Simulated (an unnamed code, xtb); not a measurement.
One start relaxed at several levels (xtb for GFN2-xTB, else the unnamed code in def2-TZVP; the unnamed code runs unrestricted): [Si(Me)2]+ (intended: bonds 6 C–H, 2 C–Si), torsions set: C2-Si1-C6-H7 = 60 deg, C6-Si1-C2-H3 = 120 deg.

```xyz
9

Si     0.3892     0.8258     0.8747
C     -1.3053     0.6845    -0.0365
H     -2.1090     0.5295     0.6825
H     -1.3550    -0.1246    -0.7673
H     -1.5309     1.6140    -0.5580
C      1.3294    -0.6558     0.0796
H      1.4052    -0.5269    -1.0011
H      0.8318    -1.6094     0.2614
H      2.3450    -0.7371     0.4648
```
Charge +1, spin multiplicity 2.

The start has about Cs symmetry, which a relaxation tends to keep; saddle points are then followed down their imaginary modes, and whether a run stops on one can hang on numerical noise. Bonds are judged by distance (1.2 times the sum of covalent radii, 1.32 for bridging hydrogen, 1.5 where pieces are held stiffly; atoms across a flat four-ring of two O, N, S or halogen bridges, and doubly bridged s-block atoms, are not joined).

The multiplicity alone is fixed; the levels may sit in different spatial states.

```csv
level,first stationary point,lowering from it (kcal/mol),final structure,point group,C–Si bonds (Å),C–H bonds (Å),lowest mode (cm⁻¹),"rough cost (core-s, shared machine)"
GFN2-xTB,"first-order saddle, 51i cm⁻¹",0.1,same bonds,C2,1.888,1.092 to 1.093,40,-
PBE,minimum,0.0,same bonds,C2,1.845,1.097 to 1.108,56,300
PBE0,"first-order saddle, 63i cm⁻¹",0.1,same bonds,C2,1.833,1.090 to 1.101,54,600
```

GFN2-xTB: This xTB method has no spin polarisation; the multiplicity only sets the occupations.
PBE, PBE0: At the end point <S²> = 0.75.
